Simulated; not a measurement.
The numbers below are computed, except where a source is named.
All-electron atom: Fr2+ in [Xe] 4f14 5d9 6s2 6p5 5f1 (not the ground configuration).

Level of theory: scalar-relativistic Kohn-Sham, r2SCAN, spin-polarised, spherical densities, finite nucleus; open shells are filled with parallel spins first (spin-orbit coupling, left out, can overturn this in heavy ions); meta-GGA in the generalised Kohn-Sham scheme; Fermi nuclear charge, rms radius 5.6951 fm (a radial shooting solver on a logarithmic mesh with Libxc functionals).

Energy parts (eV):
part                       energy
total                  -659816.19
kinetic                 759057.15
electron-nucleus      -1654921.44
Hartree                 247678.85
exchange-correlation    -11630.74

Orbitals (lengths in bohr, moments of r in powers of bohr; <r^-3> diverges for s and p1/2; r(90%) holds 90 % of the orbital's charge):
| orbital | occ. | eigenvalue (eV) | r(90%) | <r^4> | <r^-3> |
|---|---|---|---|---|---|
| 1s up | 1 | -101452.9 | 0.0273 | 2.627e-07 | - |
| 1s down | 1 | -101452.9 | 0.0273 | 2.627e-07 | - |
| 2s up | 1 | -18614.12 | 0.0970 | 0.00003692 | - |
| 2s down | 1 | -18613.87 | 0.0970 | 0.00003692 | - |
| 2p up | 3 | -15741.65 | 0.0935 | 0.00003198 | 37610 |
| 2p down | 3 | -15741.42 | 0.0935 | 0.00003198 | 37610 |
| 3s up | 1 | -4623.226 | 0.235 | 0.001308 | - |
| 3s down | 1 | -4623.115 | 0.235 | 0.001308 | - |
| 3p up | 3 | -3810.454 | 0.245 | 0.001506 | 8947 |
| 3p down | 3 | -3810.318 | 0.244 | 0.001506 | 8947 |
| 3d up | 5 | -3041.245 | 0.230 | 0.001160 | 1039 |
| 3d down | 5 | -3041.031 | 0.230 | 0.001160 | 1039 |
| 4s up | 1 | -1144.690 | 0.501 | 0.02737 | - |
| 4s down | 1 | -1144.438 | 0.501 | 0.02738 | - |
| 4p up | 3 | -877.5603 | 0.541 | 0.03720 | 2275 |
| 4p down | 3 | -877.3502 | 0.541 | 0.03719 | 2274 |
| 4d up | 5 | -586.2867 | 0.580 | 0.04826 | 237.8 |
| 4d down | 5 | -586.0333 | 0.580 | 0.04820 | 237.8 |
| 4f up | 7 | -270.6554 | 0.621 | 0.06413 | 51.05 |
| 4f down | 7 | -270.3327 | 0.620 | 0.06384 | 51.07 |
| 5s up | 1 | -248.8124 | 1.06 | 0.5590 | - |
| 5s down | 1 | -247.4926 | 1.06 | 0.5560 | - |
| 5p up | 3 | -169.6743 | 1.21 | 0.9269 | 485.5 |
| 5p down | 3 | -168.1220 | 1.20 | 0.9212 | 488.0 |
| 5d up | 5 | -81.0326 | 1.50 | 2.193 | 39.39 |
| 5d down | 4 | -79.2747 | 1.50 | 2.181 | 39.62 |
| 6s up | 1 | -48.0669 | 2.44 | 15.33 | - |
| 6s down | 1 | -46.2586 | 2.45 | 15.80 | - |
| 6p up | 3 | -29.7870 | 2.99 | 34.53 | 74.04 |
| 6p down | 2 | -28.1724 | 3.02 | 35.87 | 72.42 |
| 5f up | 1 | -8.7830 | 3.88 | 102.7 | 2.012 |
| 5f down | 0 | -6.9416 | 4.13 | 142.6 | 1.957 |

The highest occupied level is 5f up at -8.783 eV. The spin density at the nucleus is -7.69 e/bohr^3 (1s -1.28, 2s -3.35, 3s 0.91, 4s 8.47, 5s -20.00, 6s 7.55). Spin moment in Bohr magnetons: 3. Summed over all electrons, <r^2> = 60.41 bohr^2, which gives a Langevin (diamagnetic) susceptibility term of -47.8 x 10^-6 cm^3/mol.

Timing: the run behind this needed 0.27 s (wall time) on one thread (processor not recorded).
